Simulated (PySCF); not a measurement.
Isomers of C7H10O. Computed with PBE0-D3(BJ)/def2-SVP geometry optimisation, gas phase in PySCF 2.14.0. One conformer each; no zero-point energy, no entropy. No frequencies were run at this level. Point groups hold within 0.08 Å.

Question: Rank from lowest to highest electronic energy at this level (kcal/mol).
A. `[CH3:1][O:2][C:3]1=[CH:4][CH2:5][CH2:6][CH:7]=[CH:8]1` with C1–O2–C3–C4 -1°, C3–C4–C5–C6 32°, C4–C5–C6–C7 -44°, C5–C6–C7–C8 31°, O2–C3–C8–C7 167° (2-methoxy-1,3-cyclohexadiene)
B. `[O:1]=[C:2]([CH:3]1[CH2:4][CH2:5]1)[CH:6]1[CH2:7][CH2:8]1` with O1–C2–C3–C4 31°, O1–C2–C6–C7 -35°

Answer: A (0.0), B (3.4).

As drawn, the lower has a C=C bond outside aromatic rings, which the higher lacks; the higher has a three-membered ring and a C=O bond, which the lower lacks.

```csv
SMILES,E (Eh),E rel (kcal/mol),dipole (D),point group,"A, B, C (MHz)"
COC1=CCCC=C1,-347.29996,0.0,0.94,C1,"4522, 1497, 1169"
O=C(C1CC1)C1CC1,-347.29460,3.4,2.56,near C2v,"5637, 1188, 1156"
```

Q: How do the relative energies change in single points at B3LYP/def2-SVPD (no added dispersion term) on the same geometries?

A: 
| SMILES | PBE0-D3(BJ)/def2-SVP (kcal/mol) | B3LYP/def2-SVPD (kcal/mol) | shift |
| --- | --- | --- | --- |
| COC1=CCCC=C1 | 0.0 | 0.0 | 0.0 |
| O=C(C1CC1)C1CC1 | 3.4 | 7.9 | +4.5 |

Each column counts from its own lowest isomer. The order is unchanged; the largest shift is 4.5 kcal/mol.

Q: As an exercise, what shares would exp(−E/RT) give at 1000 K from these electronic energies alone (no entropy, no degeneracies)?

A: RT = 1.987 kcal/mol: COC1=CCCC=C1 84.4 %, O=C(C1CC1)C1CC1 15.6 %.

Wall times with 18 atoms in the input: PBE0-D3(BJ)/def2-SVP geometry optimisation (2 runs), 67 to 71 s each; TDDFT B3LYP/def2-SVPD (2 runs), 54 s to 3.2 min each. They ran on one thread of Arm Neoverse V2 (where recorded). Each time covers all that its run computed. Some hosts were shared with other jobs, which can slow a run.
